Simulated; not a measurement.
## Relative stability

The two ends of one reaction step of CH₆GaNO, closed shell (PBE0-D4/def2-TZVP).

A:

Ga1  (-0.497, 0.284, 1.444)
N2  (0.435, -0.694, 0.231)
C3  (0.570, -0.465, -1.187)
O4  (-1.381, 1.723, 0.852)
H5  (-1.301, 1.885, -0.090)
H6  (-0.565, -0.059, 2.951)
H7  (0.938, -1.505, 0.553)
H8  (1.611, -0.292, -1.487)
H9  (0.185, -1.300, -1.785)
H10  (0.005, 0.422, -1.482)
(Å)

B:

```
10
angstrom
Ga -1.1152 0.4169 1.4884
N 0.5616 0.2006 0.1232
C 0.3574 -0.5576 -1.1134
O -1.3063 2.0635 1.2773
H 0.5658 1.2059 -0.0489
H -1.3751 -1.0145 2.0065
H 1.4450 -0.0449 0.5571
H 1.1705 -0.4206 -1.8306
H 0.2688 -1.6191 -0.8803
H -0.5726 -0.2302 -1.5793
```

Program: an electronic-structure code. Basis: def2-TZVPP. Cores are frozen in the correlated methods. Filled d shells of the heavier atoms are correlated. The def2 sets are not built for correlating such inner shells, so the correlated values are less sure here. B3LYP uses VWN-RPA correlation.

Which structure is lower at CCSD(T), and by how much? (To be estimated.)

The calculation gives: A, by 145.2 kJ/mol (electronic energy, against the other). By their contacts, A is CH₆GaNO ([CH3][NH][GaH][OH]) and B is CH₆GaNO ([CH3][NH2][GaH][O]).

All methods give the same order:

```csv
method,E(B) − E(A) (kJ/mol)
SPW92,131.8
PBE-D4,121.1
BLYP-D4,116.1
r2SCAN-D4,137.0
B97M-V,137.6
PBE0-D4,147.6
B3LYP-D4,138.9
r2SCAN0-D4,157.2
BHLYP-D4,166.8
CAM-B3LYP-D4,151.6
wB97X-V,154.2
wB97M-V,151.6
B2PLYP,135.1
PBE-QIDH,153.8
RPA on PBE,134.3
HF,197.5
MP2,137.7
CCSD,158.0
CCSD(T),145.2
```

The T1 diagnostic stays at or below 0.021.

Labels in which every atom is bracketed show which atoms are joined, not bond orders.

For scale, one of the runs: CCSD(T)/def2-TZVPP, 225 basis functions, launched by `dft run in.yaml --threads 4 --pin off --events-out ev --progress --plain --max-ram 9574MiB`. Hardware: 4 CPU threads of an Intel Xeon, shared host. Wall time 3.2 min; peak host memory 3.8 GiB.
